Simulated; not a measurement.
Calculated with an electronic-structure code (gas phase, PBE0-D4/def2-TZVP geometries, no zero-point term in ΔE). CCSD(T)/CBS adds triple-zeta CCSD(T) − MP2 to the extrapolated MP2 energy (def2 sets, frozen cores). This one scheme is used for every species. DFT in def2-TZVPP. B3LYP here is the variant with VWN-RPA as its local correlation; programs differ in this. One conformer a species, not always the lowest.

Reaction (ligand exchange at a B–C bond): `CCB(N)S` + CH₃OH → `COB(N)S` + ethane

```tsv
level	ΔE (kJ/mol)
r2SCANh-D4	-110.9
B3LYP	-114.8
BHLYP	-117.7
HF/CBS(def2)	-122.6
```

(1) What does CCSD(T)/CBS give? (Estimate.)

Largest T1 diagnostic among the species: 0.012.

Results:

(1) The calculation gave: -105.7 kJ/mol. The listed levels differ from it by -5.2, -9.1, -12.0, -16.9 kJ/mol.

In def2-TZVPP, CCSD(T) changes the Hartree–Fock value by +14.8 kJ/mol (the triples alone add +1.1 kJ/mol) and MP2 changes it by +14.8 kJ/mol. At CCSD(T), def2-SVP lies −14.4 kJ/mol from the extrapolated value and def2-TZVPP −1.8 kJ/mol.

CCSD(T)/CBS has its own doubt, a few kJ/mol and more with outer-core shells, so smaller differences from it don't rank the levels.

Wall times of runs on species here (6 to 13 atoms): PBE0-D4/def2-TZVPP single point (4 runs), 0.65 to 3.4 s each; PBE0-D4/def2-TZVP vibrational analysis (4 runs), 20 s to 3.4 min each. They ran on 2 to 4 threads of Arm Neoverse V1 (where recorded). Some hosts were shared, so the times are rough. The program was a development build.
